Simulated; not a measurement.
Bi4+, configuration [Xe] 4f14 5d10 6s1. Method: non-relativistic Kohn-Sham, PBE, spin-polarised, spherical densities, point nucleus; open shells are filled with parallel spins first (spin-orbit coupling, left out, can overturn this in heavy ions); relativity is left out, which matters for an element this heavy; computed with a radial shooting solver on a logarithmic mesh with Libxc functionals.

Unscreened Slater integrals over Kohn-Sham orbitals (cm^-1). They are taken over the spin-up orbitals.

| integral | value |
|---|---|
| F0(6s,6s) | 91548 |
| F0(6s,5d) | 109070 |
| G2(6s,5d) | 16194 |
| F0(6s,5p) | 112190 |
| G1(6s,5p) | 8219.2 |
| F0(6s,5s) | 113100 |
| G0(6s,5s) | 5500.9 |
| F0(5d,5d) | 165730 |
| F2(5d,5d) | 87510 |
| F4(5d,5d) | 58832 |
| F0(5d,5p) | 180170 |
| F2(5d,5p) | 93824 |
| G1(5d,5p) | 117570 |
| G3(5d,5p) | 73519 |
| F0(5d,5s) | 184560 |
| G2(5d,5s) | 88151 |
| F0(5p,5p) | 199790 |
| F2(5p,5p) | 108130 |
| F0(5p,5s) | 206100 |
| G1(5p,5s) | 143100 |
| F0(5s,5s) | 213180 |

The run behind this took 0.42 s (wall time) on one thread (processor not recorded).
